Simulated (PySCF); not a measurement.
C₄H₂BrCl, SMILES Br/C(=C/Cl)C#C. Heavy atoms are numbered as in [CH:1]#[C:2]/[C:3]([Br:4])=[CH:5]\[Cl:6]. Hydrogens are named by the atom that carries them.

Geometry: ωB97X-D3(BJ)/def2-SVP. The structure was generated by enumeration; whether it is a known compound was not checked.

These are HF/def2-TZVP (PySCF) values and carry that method's errors.

ESP charges are fitted to the potential on shells at 1.4 to 2.0 van der Waals radii. Atomic charges (e), one atom of each kind:

```json
[
 {"atom": "C1 (CH)", "IAO": "-0.19", "ESP fit": "-0.53", "meta-Löwdin": "[?]"},
 {"atom": "C2", "IAO": "-0.04", "ESP fit": "0.19", "meta-Löwdin": "-0.05"},
 {"atom": "C3", "IAO": "-0.08", "ESP fit": "-0.02", "meta-Löwdin": "-0.02"},
 {"atom": "Br4", "IAO": "0.04", "ESP fit": "-0.05", "meta-Löwdin": "-0.01"},
 {"atom": "C5 (CH)", "IAO": "-0.12", "ESP fit": "-0.12", "meta-Löwdin": "[?]"},
 {"atom": "Cl6", "IAO": "0.00", "ESP fit": "-0.03", "meta-Löwdin": "[?]"},
 {"atom": "H on C1", "IAO": "0.21", "ESP fit": "0.37", "meta-Löwdin": "[?]"},
 {"atom": "H on C5", "IAO": "0.18", "ESP fit": "0.19", "meta-Löwdin": "0.15"}
]
```

Task: What belongs in the gaps? (The exact figures need the calculation; the answer reports its results.)

Result: 
- C1 (CH), meta-Löwdin: -0.16
- C5 (CH), meta-Löwdin: -0.07
- Cl6, meta-Löwdin: -0.02
- H on C1, meta-Löwdin: 0.18

Computed Mayer and Wiberg (Löwdin basis) orders of the bonds:
```
bond    Mayer  Wiberg
------  -----  ------
C1–C2    2.80    2.91
C2–C3    1.03    1.29
C3–Br4   1.15    1.51
C3–C5    1.96    1.98
C5–Cl6   1.09    1.72
```
